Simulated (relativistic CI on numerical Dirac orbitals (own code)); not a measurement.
One change at a time: Pa XLI

Base calculation: Dirac-Coulomb-Breit CI, KLI orbitals optimised for each configuration, model QED (radiative potential, 1s self-energy scaled to tabulated hydrogen-like ionisation energies), unscaled Slater integrals.

Configuration list (outside the closed core [Ar] 3d10): 4s²4p⁶4d¹⁰4f⁵, 4s²4p⁶4d⁹4f⁶, 4s²4p⁶4d¹⁰4f⁴5s, 4s²4p⁵4d¹⁰4f⁶, 4s²4p⁶4d¹⁰4f⁴5p, 4s²4p⁶4d¹⁰4f³5s², 4s²4p⁶4d¹⁰4f³5s5p, 4s4p⁶4d¹⁰4f⁶, 4s²4p⁶4d¹⁰4f⁴5d, 4s²4p⁶4d¹⁰4f³5p², 4s²4p⁶4d¹⁰4f³5s5d, 4p⁶4d¹⁰4f⁷, 4s²4p⁶4d¹⁰4f⁴6p. Levels of other configurations are missing.

Variants: (1) P86 correlation estimate; (2) configuration mixing switched off; (3) QED terms removed. Shifts of the energy above 4s²4p⁶4d¹⁰4f⁵ ⁴G°5/2, in cm⁻¹, for the lowest level and the first level of each name with at least 55 % of one term (blank where a level changes its place among those of its configuration and J or its character, or is not in the variant):

```
                Level    Base  Δ(1)   Δ(2)  Δ(3)
 4s²4p⁶4d¹⁰4f⁵ ⁴G°5/2       0     0      0     0
 4s²4p⁶4d¹⁰4f⁵ ²P°1/2  199652     0   +466  -627
4s²4p⁶4d¹⁰4f⁵ ⁴M°17/2  203670    -1  -1084  -673
 4s²4p⁶4d¹⁰4f⁵ ⁴P°1/2  306601    +1  +1585  -797
```

At this charge energies of transitions that change n are usually good to better than 1 %, and those within a shell (Δn = 0) to a few per cent. Terms inside the open d or f shell come out 10 to 20 % too wide with unscaled integrals.

Ionisation energy from the two ground configurations alone: base 1830.95 eV; P86 correlation estimate 1833.16 eV. The NIST ASD value (theoretical) is 1830 eV.

LS names give the leading component of a level, which can be under half, so a name can repeat, a term be missing and a line seem to break the LS rules.

Time and hardware: 4 timed runs behind this took 13 to 15 s of wall time each, on one thread (processor not recorded).
